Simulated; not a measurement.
**A basis-limit estimate, worked out**

An elementary step of C2H10AlNO, closed shell (C₂H₇AlO ([CH3][Al]([CH3])[OH]) + NH₃ → CH₆AlNO ([CH3][Al]([NH2])[OH]) + CH₄; bonds formed: C2–H5; dative contacts that become bonds: Al1–N6; bonds broken: Al1–C2, H5–N6). “Start” is the structure reached by relaxing down from the saddle towards the reactants; PBE0-D4/def2-TZVP structures. The saddle:

```json
{"atom": "Al1", "x (Å)": "-0.4356", "y (Å)": "0.3251", "z (Å)": "-0.1486"}
{"atom": "C2", "x (Å)": "1.3630", "y (Å)": "0.0782", "z (Å)": "1.0484"}
{"atom": "C3", "x (Å)": "-0.0193", "y (Å)": "-0.1919", "z (Å)": "-1.9834"}
{"atom": "O4", "x (Å)": "-1.1716", "y (Å)": "1.8108", "z (Å)": "0.2799"}
{"atom": "H5", "x (Å)": "0.1407", "y (Å)": "-0.6299", "z (Å)": "1.2659"}
{"atom": "N6", "x (Å)": "-1.1204", "y (Å)": "-1.0006", "z (Å)": "1.0280"}
{"atom": "H7", "x (Å)": "1.5219", "y (Å)": "0.2782", "z (Å)": "2.1119"}
{"atom": "H8", "x (Å)": "1.6592", "y (Å)": "1.0131", "z (Å)": "0.5489"}
{"atom": "H9", "x (Å)": "2.0699", "y (Å)": "-0.6877", "z (Å)": "0.7212"}
{"atom": "H10", "x (Å)": "0.4580", "y (Å)": "-1.1755", "z (Å)": "-2.0353"}
{"atom": "H11", "x (Å)": "0.6603", "y (Å)": "0.5181", "z (Å)": "-2.4653"}
{"atom": "H12", "x (Å)": "-0.9235", "y (Å)": "-0.2369", "z (Å)": "-2.5991"}
{"atom": "H13", "x (Å)": "-1.1407", "y (Å)": "2.5964", "z (Å)": "-0.2603"}
{"atom": "H14", "x (Å)": "-1.7962", "y (Å)": "-0.7352", "z (Å)": "1.7320"}
{"atom": "H15", "x (Å)": "-1.2659", "y (Å)": "-1.9624", "z (Å)": "0.7558"}
```

Computed with an electronic-structure code (basis: def2-TZVPP and def2-QZVPP); correlated methods freeze the cores.

Energies in eV:

| quantity | saddle | start |
| --- | --- | --- |
| Hartree–Fock, triple zeta (X = 3) | -12324.73809 | -12326.64496 |
| Hartree–Fock, quadruple zeta (X = 4) | -12325.23345 | -12327.12860 |
| MP2 correlation, X = 3 | -25.67038 | -25.17872 |
| MP2 correlation, X = 4 | -27.45566 | -26.95860 |
| CCSD(T) correlation, X = 3 | -27.83314 | -27.41039 |

Q: Work out the barrier at the basis limit: extrapolate Hartree–Fock as E(X) = E∞ + A exp(−7.88 √X) and the MP2 correlation as E(X) = E∞ + B X^−2.97 (the exponents that Neese and Valeev fitted for def2-TZVPP and QZVPP), then add CCSD(T) − MP2 in triple zeta.

A: Each step is linear, so take the differences first (saddle − start): Hartree–Fock 1.90687 (X = 3) and 1.89515 (X = 4); MP2 correlation -0.49166 and -0.49706; CCSD(T) correlation -0.42275.
Two points give E∞ = E(4) + w [E(4) − E(3)], with w = 1/(exp(7.88 (2 − √3)) − 1) = 0.1377 for Hartree–Fock and w = 1/((4/3)^2.97 − 1) = 0.7407 for the correlation.
Hartree–Fock: 1.89515 + 0.1377 × (-0.01172) = 1.8935 eV.
MP2 correlation: -0.49706 + 0.7407 × (-0.00540) = -0.5011 eV.
CCSD(T) − MP2: -0.42275 − (-0.49166) = 0.0689 eV.
Sum: 1.8935 + (-0.5011) + 0.0689 = 1.4613 eV, or 33.70 kcal/mol. Plain CCSD(T) in triple zeta gives 1.4841 eV, so the larger basis shifts the result by -0.0228 eV.

The T1 diagnostic stays at or below 0.011.

The step is the kind of exchange with an N–H group that builds nitride films in atomic layer and chemical vapour deposition.

Labels in which every atom is bracketed show which atoms are joined, not bond orders.

For scale, one of the runs: CCSD(T)/def2-TZVPP, 306 basis functions, launched by `dft run in.yaml --threads 8 --pin off --events-out ev --progress --plain --max-ram 19148MiB`. Hardware: 8 CPU threads of an Arm Neoverse V2, shared host. Wall time 3 min; peak host memory 11 GiB.
